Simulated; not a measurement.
Th XXVIII, configuration [Kr] 4d10 4f14 5s2 5p1 (the NIST ground configuration). Method: scalar-relativistic Kohn-Sham, LB94 model potential, spin-polarised, spherical densities, finite nucleus; open shells are filled with parallel spins first (spin-orbit coupling, left out, can overturn this in heavy ions); Fermi nuclear charge, rms radius 5.7848 fm; computed with a radial shooting solver on a logarithmic mesh with Libxc functionals.

Normalised radial functions P(r) = r R(r), r in bohr:

r	5s down	5p down	5p up
0.001802	0.2172	0.0145	0.0145
0.002688	0.2642	0.0274	0.0273
0.003977	0.3017	0.0504	0.0502
0.005886	0.3114	0.0909	0.0906
0.008711	0.2629	0.1579	0.1575
0.01289	0.1222	0.2578	0.2570
0.01908	-0.1195	0.3782	0.3771
0.02824	-0.3846	0.4588	0.4575
0.04212	-0.4531	0.3646	0.3635
0.06234	-0.0776	-0.0248	-0.0247
0.09226	0.5410	-0.5354	-0.5338
0.1365	0.5074	-0.5077	-0.5062
0.2021	-0.5246	0.3926	0.3916
0.2991	-0.8277	0.8769	0.8742
0.4426	0.6646	-0.3163	-0.3161
0.6603	1.5372	-1.4742	-1.4721
0.9771	0.6627	-0.8470	-0.8505
1.446	0.0661	-0.1178	-0.1188
2.14	0.0009	-0.0026	-0.0026

5s down: eigenvalue -927.27 eV, 4 radial nodes at r = 0.0160, 0.0655, 0.169, 0.382 bohr, <r> = 0.641 bohr, 90 % of the charge inside 0.894 bohr. 5p down (empty): eigenvalue -816.97 eV, 3 radial nodes at r = 0.0612, 0.175, 0.411 bohr, <r> = 0.694 bohr, 90 % of the charge inside 0.971 bohr. 5p up: eigenvalue -816.69 eV, 3 radial nodes at r = 0.0612, 0.175, 0.411 bohr, <r> = 0.695 bohr, 90 % of the charge inside 0.972 bohr.

The calculation behind this took 0.26 s of wall time on one thread (processor not recorded).
